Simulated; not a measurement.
Reactions of C₃H₂F₄, SMILES `FC(F)=CC(F)F`.

Isolated molecules relaxed with PBE0-D4/def2-TZVP; ΔE leaves out vibrations. CBS: MP2 limit from def2 TZ/QZ plus the TZ coupled-cluster correction, frozen cores. This one scheme is used for every species. DFT in def2-TZVPP. B3LYP here is the variant with VWN-RPA as its local correlation; programs differ in this. One conformer a species, not always the lowest.

| reaction | ωB97M-V (kJ/mol) | B3LYP-D4 (kJ/mol) | CCSD(T)/CBS(def2) (kJ/mol) |
| --- | --- | --- | --- |
| `FC(F)=CC(F)F` + ethylene → `C=CC=C(F)F` + difluoromethane | -9 | -19 | -15 |
| `FC(F)=CC(F)F` + `C[SiH2]O` → `C[SiH2]OC(F)F` + `C=C(F)F` | -10 | -10 | -6 |
| `FC(F)=CC(F)F` + `C[SiH3]` → `C[SiH2]C=C(F)F` + difluoromethane | -34 | -35 | -37 |
| `FC(F)=CC(F)F` + `OC(F)(F)F` → `FC(F)OC(F)(F)F` + `C=C(F)F` | 18 | 20 | 21 |

Largest T1 diagnostic: 0.012, for `FC(F)=CC(F)F`.

Wall-clock times of runs on species here: PBE0-D4/def2-TZVP vibrational analysis (9 runs), 7 s to 3.5 min each. They ran on 2 to 4 threads of various AMD EPYC and Arm Neoverse processors (where recorded). Some shared hosts; development build.
